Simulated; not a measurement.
H$_{6}$NSi$_{2}$, charge +1, singlet, geometry from GFN2-xTB (a state made from the parent by changing its charge). Base run: B3LYP/6-31G* run with an electronic-structure code.

The program was given this input:
Input:
```yaml
crystal:
  periodic: [false, false, false]
  atoms:
    - {symbol: Si, position_ang: [1.57939099, -0.22831290, -0.37213996]}
    - {symbol: N, position_ang: [0.21295467, 0.27471267, 0.43612364]}
    - {symbol: Si, position_ang: [-1.60449880, 0.08479715, 0.14382497]}
    - {symbol: H, position_ang: [1.37230307, -0.99108403, -1.58520431]}
    - {symbol: H, position_ang: [2.88280611, 0.11167872, 0.16188778]}
    - {symbol: H, position_ang: [0.36241125, 0.80974485, 1.28698283]}
    - {symbol: H, position_ang: [-2.05155863, -0.61889996, 1.33975423]}
    - {symbol: H, position_ang: [-1.64636094, -0.69060775, -1.09026078]}
    - {symbol: H, position_ang: [-2.05877417, 1.46539996, 0.03038467]}
basis:
  gaussian:
    orbitals: 6-31G*
hamiltonian:
  xc: b3lyp
total_charge: 1
```

Each row names what was changed in the base input (with any setting that the change needs).

| change | basis functions | E (Eh) |
|---|---|---|
| base | 65 | -637.08891 |
| basis = STO-3G | 29 | -629.73627 |
| basis = 6-31G | 47 | -637.00341 |
| basis = 6-31+G* | 77 | -637.09259 |
| basis = pc-1 | 80 | -637.12322 |
| basis = 6-31G** | 83 | -637.09872 |
| basis = cc-pV(D+d)Z | 90 | -637.13363 |
| basis = def2-SVPD | 116 | -636.90977 |
| basis = aug-pcseg-1 | 131 | -637.10151 |
| basis = def2-TZVPD | 177 | -637.17905 |
| basis = cc-pVTZ | 182 | -637.17920 |
| basis = pcseg-2 | 182 | -637.19383 |
| basis = def2-TZVPP | 199 | -637.18027 |

Totals compare only among sets that treat the same electrons; sets with core potentials leave the core out.
